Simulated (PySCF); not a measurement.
Geometry (Å), atoms numbered from 1 in this order:
```xyz
18

Ge   -2.0213   -0.0055   -0.6636
C    -1.0538   -1.5548    0.0428
Si    0.5395   -1.1378    0.9519
C     1.6444   -0.0297   -0.0655
C     1.4368    1.4679   -0.0385
C     2.6474    0.8778    0.6036
H    -3.4162   -0.4319   -1.1650
H    -2.1996    1.0602    0.4363
H    -1.2454    0.6216   -1.8367
H    -0.8341   -2.2316   -0.7999
H    -1.7268   -2.1022    0.7236
H     0.2122   -0.3963    2.2143
H     1.2537   -2.4005    1.3286
H     1.9576   -0.4370   -1.0347
H     0.6536    1.8738    0.6101
H     1.5590    2.0149   -0.9773
H     2.7047    0.8750    1.6968
H     3.6138    1.0168    0.1114
```

Geometry: PBE0-D3(BJ)/def2-SVP; GIAO absolute shieldings from PySCF 2.14.0 with density-fitted response routines, gas phase, non-relativistic, averaged over equivalent atoms.

At PBE0/pcSseg-1 (193 basis functions, 59 s wall time on 1 thread of an Arm Neoverse N1, shared host):
| atoms | σ (ppm) |
| --- | --- |
| Ge1 | 1547.1 |
| C5/C6 | 179.6 |
| C4 | 190.9 |
| C2 | 194.4 |
| Si3 | 373.1 |
| H12/H13 | 27.24 |
| H7/H8/H9 | 27.25 |
| H16/H18 | 30.59 |
| H15/H17 | 30.98 |
| H10/H11 | 31.24 |
| H14 | 31.75 |

Question: Predict the values at KT2/pcSseg-1 on the same geometry.

Answer: 
```json
{"atoms": "Ge1", "σ at KT2/pcSseg-1": "1552.6", "change": "+5.5"}
{"atoms": "C5/C6", "σ at KT2/pcSseg-1": "178.1", "change": "-1.5"}
{"atoms": "C4", "σ at KT2/pcSseg-1": "188.6", "change": "-2.3"}
{"atoms": "C2", "σ at KT2/pcSseg-1": "191.4", "change": "-3.0"}
{"atoms": "Si3", "σ at KT2/pcSseg-1": "383.2", "change": "+10.1"}
{"atoms": "H12/H13", "σ at KT2/pcSseg-1": "27.05", "change": "-0.19"}
{"atoms": "H7/H8/H9", "σ at KT2/pcSseg-1": "27.11", "change": "-0.14"}
{"atoms": "H16/H18", "σ at KT2/pcSseg-1": "30.50", "change": "-0.09"}
{"atoms": "H15/H17", "σ at KT2/pcSseg-1": "30.90", "change": "-0.08"}
{"atoms": "H10/H11", "σ at KT2/pcSseg-1": "31.00", "change": "-0.24"}
{"atoms": "H14", "σ at KT2/pcSseg-1": "31.61", "change": "-0.14"}
```

The largest change is at Si3 (silicon bonded to 2 C, 2 H). Cost: 193 basis functions, 62 s wall time on 1 thread of an Arm Neoverse N1, shared host. The order of the carbon signals is the same at both levels.

Relativistic effects, spin–orbit coupling among them, are left out; they matter for Ge and for the light atoms bonded to it.
